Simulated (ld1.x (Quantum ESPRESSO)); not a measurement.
Pseudopotential generation for silver: TM, PW91, scalar-relativistic.

ld1.x (Quantum ESPRESSO) 7.5 input, shortened:

```
&input
   title='Ag', zed=47., rel=1, dft='PW91', iswitch=3,
   config='[Kr] 4d10 5s0.5 5p0'
 /
 &inputp
   pseudotype=2, tm=.true., lloc=-2, rcloc=1.00,
   nlcc=.false.
 /
3
4S  1  0   2.00   0.00  1.45  1.45  0.0
4P  2  1   6.00   0.00  1.10  1.10  0.0
4D  3  2  10.00   0.00  1.50  1.50  0.0
 &test
   configts(1)='4s2 4p6 4d10 5s0.5 5p0'
 /
```

Occupied shells without a wave of their own: 5s. They enter only through the test configuration that unscreens the potential.

All-electron outer shells of the reference configuration (PW91, scalar-relativistic, ld1.x):

```json
{"shell": "3d", "level (eV)": "-362.55", "outermost node (bohr)": "–", "outermost maximum (bohr)": "0.27"}
{"shell": "4s", "level (eV)": "-99.05", "outermost node (bohr)": "0.44", "outermost maximum (bohr)": "0.82"}
{"shell": "4p", "level (eV)": "-62.58", "outermost node (bohr)": "0.44", "outermost maximum (bohr)": "0.87"}
{"shell": "4d", "level (eV)": "-11.44", "outermost node (bohr)": "0.43", "outermost maximum (bohr)": "1.04"}
{"shell": "5s", "level (eV)": "-7.78", "outermost node (bohr)": "1.11", "outermost maximum (bohr)": "2.43"}
{"shell": "5p", "level (eV)": "-3.42", "outermost node (bohr)": "1.25", "outermost maximum (bohr)": "3.36"}
```

Calculated quality:

```json
{
  "Cutoffs needed": "140 Ry and 180 Ry (the cutoffs (Ry, on a coarse ladder) from which the occupation-weighted sum of valence levels, in a spherical-Bessel basis at the reference potential, stays within 10 and 1 mRy of its value at 400 Ry)",
  "Ghost test": "no extra level below or beside the all-electron valence levels (s, p, d, f tested) (spherical-Bessel basis up to 400 Ry, 20 bohr box)",
  "Largest excitation error": "+1725 meV (all-electron minus pseudo) for 4s2 4p6 4d9 5s2 5p0, out of 7 test configurations"
}
```

The potential misses its own reference levels by up to 1.0 eV, so it is not fit for use.

Generation and tests took about 3.3 s on one core of a shared server CPU.
